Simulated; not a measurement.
The numbers below are computed, except where a source is named.
Species: Np LXXXIX. Configuration: [He] 2s2 2p1. Level of theory: scalar-relativistic Kohn-Sham, BLYP, spin-polarised, spherical densities, finite nucleus; open shells are filled with parallel spins first (spin-orbit coupling, left out, can overturn this in heavy ions); Fermi nuclear charge, rms radius 5.7436 fm (a radial shooting solver on a logarithmic mesh with Libxc functionals).

Normalised radial functions P(r) = r R(r), r in bohr:

| r | 1s up |
|---|---|
| 0.001499 | 4.0265 |
| 0.001802 | 4.4843 |
| 0.002165 | 4.9655 |
| 0.002624 | 5.4823 |
| 0.003154 | 5.9772 |
| 0.003791 | 6.4523 |
| 0.004557 | 6.8827 |
| 0.005477 | 7.2374 |
| 0.006637 | 7.4883 |
| 0.007978 | 7.5747 |
| 0.009589 | 7.4730 |
| 0.01153 | 7.1548 |
| 0.01397 | 6.5788 |
| 0.01679 | 5.8063 |
| 0.02018 | 4.8629 |
| 0.02426 | 3.8243 |
| 0.02939 | 2.7451 |
| 0.03533 | 1.8199 |
| 0.04246 | 1.0808 |
| 0.05104 | 0.5623 |
| 0.06185 | 0.2400 |
| 0.07434 | 0.0872 |
| 0.08936 | 0.0251 |
| 0.1074 | 0.0055 |
| 0.1301 | 0.0008 |
| 0.1564 | 0.0001 |
| 0.188 | 0.0000 |

1s up: eigenvalue -130925 eV, 0 radial nodes, <r> = 0.0134 bohr, 90 % of the charge inside 0.0248 bohr.

The calculation behind this took 0.08 s of wall time on one thread (processor not recorded).
